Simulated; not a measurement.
All-electron atom: Ge II in [Ar] 3d10 4s1 4p1 4f1 (not the ground configuration).

All-electron calculation, Dirac Kohn-Sham, PBE, spin-unpolarised, spherical densities, finite nucleus; open shells fill j = l - 1/2 first; Fermi nuclear charge, rms radius 4.0742 fm. Program: a radial shooting solver on a logarithmic mesh with Libxc functionals.

Energy parts (eV):
total: -57085.864
kinetic: 58295.911
electron-nucleus: -137239.009
Hartree: 24009.377
exchange-correlation: -2152.142

Orbitals (lengths in bohr, moments of r in powers of bohr; <r^-3> diverges for s and p1/2; r(max) is where P^2 peaks; r(90%) holds 90 % of the orbital's charge):
| orbital | occ. | eigenvalue (eV) | r(max) | r(90%) | <r^-3> |
|---|---|---|---|---|---|
| 1s1/2 | 2 | -10976.09 | 0.03073 | 0.0840 | - |
| 2s1/2 | 2 | -1389.258 | 0.1761 | 0.325 | - |
| 2p1/2 | 2 | -1237.724 | 0.1392 | 0.297 | - |
| 2p3/2 | 4 | -1205.847 | 0.1421 | 0.302 | 958.8 |
| 3s1/2 | 2 | -186.4816 | 0.5426 | 0.933 | - |
| 3p1/2 | 2 | -136.5111 | 0.5377 | 0.983 | - |
| 3p3/2 | 4 | -132.2341 | 0.5461 | 1.000 | 129.7 |
| 3d3/2 | 4 | -47.5783 | 0.5019 | 1.23 | 14.55 |
| 3d5/2 | 6 | -46.9892 | 0.5048 | 1.24 | 14.14 |
| 4s1/2 | 1 | -26.6224 | 1.662 | 2.85 | - |
| 4p1/2 | 1 | -17.2837 | 1.942 | 3.45 | - |
| 4p3/2 | 0 | -16.9701 | 1.970 | 3.49 | 9.594 |
| 4f5/2 | 1 | -2.4920 | 7.921 | 12.3 | 0.003826 |
| 4f7/2 | 0 | -2.4920 | 7.921 | 12.3 | 0.003826 |

The highest occupied level is 4f5/2 at -2.492 eV. The configuration is held as typed, so some empty levels lie below it. Summed over all electrons, <r^2> = 103.1 bohr^2, which gives a Langevin (diamagnetic) susceptibility term of -81.7 x 10^-6 cm^3/mol.

The calculation behind this took 0.15 s on one thread (processor not recorded).
